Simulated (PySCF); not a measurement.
## J couplings in [CFN$_{2}$O$_{2}$S]-

Geometry (Å), atoms numbered from 1 in this order:
```xyz
7

N     2.698    0.241    0.188
C     1.567    0.473   -0.011
N     0.337    0.849   -0.284
S    -0.875   -0.090    0.076
O    -0.718   -0.918    1.261
O    -2.123    0.613   -0.138
F    -0.852   -1.197   -1.142
```

Total charge -1.

Method: B3LYP/pcJ-1//PBE0-D3(BJ)/def2-SVP, PySCF; isolated molecule, single conformer, non-relativistic. Couplings are averaged over pairs made equivalent by symmetry, fast rotation or ring inversion, so a value needn't be that of the named pair in this geometry, while other rotamers aren't included; one pair stands for each set, and the list holds those of at least 0.8 Hz over up to four bonds.

Isotopes: ³³S, ¹⁹F, ¹⁷O, ¹⁵N, ¹³C. Couplings to quadrupolar nuclei such as 17O and 33S are rarely resolved in practice.

```tsv
pair	bonds	J (Hz)
N1, C2	1	?
C2, N3	1	-9.9
N3, S4	1	31.1
S4, O5	1	69.9
S4, F7	1	-258.8
N1, N3	2	-2.3
C2, S4	2	-3.2
N3, O5	2	?
N3, F7	2	11.5
O5, O6	2	?
O5, F7	2	?
C2, F7	3	-7.5
N1, F7	4	-1.1
```

Estimate the withheld couplings, with signs.

Answers


- ¹J(N1,C2) = -18.1 Hz (bond length 1.171 Å)
- ²J(N3,O5) = -1.7 Hz (mean over equivalent pairs that range from -4.2 to 0.7 Hz in this conformer)
- ²J(O5,O6) = -6.3 Hz (angle at S4 119°)
- ²J(O5,F7) = 32.9 Hz (mean over equivalent pairs that range from 29.8 to 36.0 Hz in this conformer)

Time and hardware: the B3LYP/pcJ-1 indirect spin-spin coupling run behind this (7 atoms in its input) needed 31 s on one thread of Arm Neoverse V1, with a peak memory of 0.83 GiB. The host was shared, so the time is rough.
